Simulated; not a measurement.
A made-up structure of C₂H₃AlB, doublet:

Al1  (-0.885, 0.760, -0.173)
C2  (0.051, -0.186, 0.738)
C3  (0.595, -0.792, 1.552)
B4  (1.050, -0.871, 0.049)
H5  (-0.266, 2.262, -0.357)
H6  (-2.163, -0.045, -0.800)
H7  (1.618, -1.129, -1.010)
(Å)

It is relaxed with PBE-D4/def2-SVP and then PBE0-D4/def2-TZVP. Atoms count as bonded within 1.22 times the sum of their covalent radii (H–H: 0.88 Å). The end point is not checked to be a true minimum.

(1) Does its bonding change? (A judgement: the text doesn't fix the answer.)

Answers

(1) The calculation gives: No: no bond forms or breaks.

Where it ends: The first stage lowers the energy by 3.42 eV in 8 steps. It ends as C₂H₃AlB ([AlH2][C]1[BH][C]1):
```tsv
atom	x (Å)	y (Å)	z (Å)
Al1	-1.0876	0.9385	-0.2378
C2	0.1144	-0.2296	0.7000
C3	0.8314	-0.9766	1.5184
B4	1.2797	-1.0759	0.1343
H5	-0.6400	2.4386	-0.4409
H6	-2.3935	0.3016	-0.8552
H7	1.8958	-1.3966	-0.8187
```

Labels in which every atom is bracketed show which atoms are joined, not bond orders.

For scale, one of the runs: PBE0-D4/def2-TZVP relaxation, 148 basis functions, launched by `dft run in.yaml --threads 2 --pin off --events-out ev --progress --plain --max-ram 4352MiB`. The run took about 31 s on 2 CPU threads of an Arm Neoverse V1 (shared host).
